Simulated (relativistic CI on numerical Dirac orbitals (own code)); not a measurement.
**Electric-dipole transitions in Rg¹⁰⁴⁺**

Computed by Dirac-Coulomb-Breit CI, KLI orbitals optimised for each configuration, model QED, unscaled Slater integrals (own radial code, finite nucleus).

CI space (outside the closed core 1s2): 2s²2p³, 2s2p⁴, 2p⁵, 2s²2p²3s, 2s²2p²3p, 2s²2p²3d, 2p⁴3s, 2s2p³3s, 2p⁴3p, 2p⁴3d, 2s²2p²4s, 2s2p³3p, 2s²2p²4p, 2s²2p3s², 2s²2p²4d, 2s²2p²4f, 2s2p³3d, 2s²2p3s3p, 2s²2p3s3d, 2s²2p²5s, 2s²2p3p², 2s²2p²5p, 2s²2p²5d, 2s²2p²5f, 2s²2p²5g, 2s²2p3p3d, 2s²2p3d², 2s2p²3s², 2s2p³4s, 2s2p³4p, 2s2p²3s3p, 2s2p³4d, 2s2p³4f, 2s2p²3s3d, 2s2p²3p², 2s2p²3p3d. Levels of other configurations are missing.

```
λ vac (Å)                 Lower                   Upper   A (s⁻¹)  E lower (eV)  E upper (eV)
   0.3772     2s²2p³ ²P°3/2 [1]     2s²2p²3d ²D3/2 [57]  9.70e+15           0.0       32870.4
   0.3773     2s²2p³ ²P°3/2 [1]     2s²2p²3d ²D5/2 [56]  1.18e+16           0.0       32864.6
   0.4093     2s²2p³ ²D°5/2 [3]    2s²2p²4d ²F7/2 [152]  4.43e+15       10598.6       40887.3
   0.5412     2s²2p³ ⁴S°3/2 [2]     2s²2p²3d ⁴P5/2 [75]  1.03e+16       10586.8       33494.8
   0.5414     2s²2p³ ²D°5/2 [3]     2s²2p²3d ²F7/2 [76]  1.28e+16       10598.6       33497.5
   0.5416     2s²2p³ ⁴S°3/2 [2]     2s²2p²3d ²P3/2 [74]  4.27e+15       10586.8       33477.5
   0.5420     2s²2p³ ²D°5/2 [3]     2s²2p²3d ²F5/2 [73]  4.11e+15       10598.6       33473.3
   0.5431       2s2p⁴ ⁴P5/2 [5]     2s2p³3d ⁴D°7/2 [91]  1.06e+16       11221.3       34051.5
   0.5432       2s2p⁴ ⁴P5/2 [5]     2s2p³3d ²D°5/2 [90]  6.02e+15       11221.3       34047.3
   0.5434     2s²2p³ ²P°3/2 [1]     2s²2p²3d ²D5/2 [18]  7.96e+15           0.0       22815.2
   0.5436     2s²2p³ ²P°1/2 [4]     2s²2p²3d ²D3/2 [78]  6.58e+15       10712.2       33519.7
   0.5440       2s2p⁴ ²P3/2 [7]     2s2p³3d ²D°5/2 [95]  1.12e+16       11425.9       34217.6
   1.0799     2s²2p³ ²D°5/2 [3]        2s2p⁴ ²D3/2 [14]  1.37e+15       10598.6       22079.7
   1.0851     2s²2p³ ²P°3/2 [1]         2s2p⁴ ²P3/2 [7]  1.70e+15           0.0       11425.9
   1.0913       2s2p⁴ ²P3/2 [7]         2p⁵ ²P°3/2 [17]  1.67e+15       11425.9       22786.7
   1.0942     2s²2p³ ²D°5/2 [3]        2s2p⁴ ²D5/2 [12]  7.82e+14       10598.6       21929.7
   1.5183  2s²2p²3p ²P°3/2 [13]     2s²2p²4d ²D5/2 [37]  8.31e+14       22045.3       30211.1
   1.5378   2s²2p²3d ²G7/2 [53]   2s²2p²4f ²H°9/2 [160]  1.68e+15       32844.4       40907.0
   1.5403   2s²2p²3d ²D3/2 [16]    2s²2p²4f ²F°5/2 [38]  1.68e+15       22181.9       30231.4
   1.5407   2s2p³3d ²F°7/2 [64]     2s2p³4f ²G9/2 [199]  1.68e+15       33411.7       41459.1
   1.6373   2s2p³3d ⁴F°9/2 [89]    2s2p³4f ⁴G11/2 [206]  1.68e+15       34006.5       41579.0
   1.6376   2s²2p²3d ²G9/2 [70]  2s²2p²4f ²H°11/2 [173]  1.68e+15       33456.3       41027.5
   1.6378   2s²2p²3d ⁴D7/2 [68]   2s²2p²4f ⁴G°9/2 [170]  1.41e+15       33448.4       41018.3
   1.6450   2s²2p²3d ²D5/2 [18]    2s²2p²4f ²F°7/2 [41]  1.66e+15       22815.2       30352.4
   3.3103   2s²2p²4d ²D3/2 [31]    2s²2p²5f ²F°5/2 [85]  2.86e+14       29939.7       33685.1
   3.5103   2s²2p²4d ²D5/2 [37]    2s²2p²5f ²F°7/2 [86]  3.13e+14       30211.1       33743.1
   3.5288  2s²2p²4f ²F°5/2 [38]     2s²2p²5g ²G7/2 [87]  5.14e+14       30231.4       33744.9
   3.6160  2s²2p²4f ²F°7/2 [41]     2s²2p²5g ²G9/2 [88]  5.16e+14       30352.4       33781.2
   3.7277    2s²2p²3s ⁴P1/2 [8]    2s²2p²3p ²P°3/2 [13]  1.36e+14       18719.2       22045.3
   3.7506   2s²2p²3s ²D5/2 [22]    2s²2p²3p ²F°7/2 [44]  1.32e+14       29368.6       32674.3
```

Terms are leading LS components. Brackets give the number of a level in order of energy, since labels repeat. The list gives strong lines, with weight on those to low levels, without lines whose two gauges differ by over a factor of 2.5, among the lowest 235 of 1461 levels, so that lines to higher ones, which can be the strongest, are missing. Levels whose partners in the same complex of configurations lie outside the list can be far off, and so can their lines. Rates are taken at the computed energies, electric ones in the length gauge.

At this charge energies of transitions that change n are usually good to better than 1 %, and those within a shell (Δn = 0) to a few per cent.

LS names give the leading component of a level, which can be under half, so a name can repeat, a term be missing and a line seem to break the LS rules.

The calculation behind this took 1.9 s (wall time) on one thread (processor not recorded).
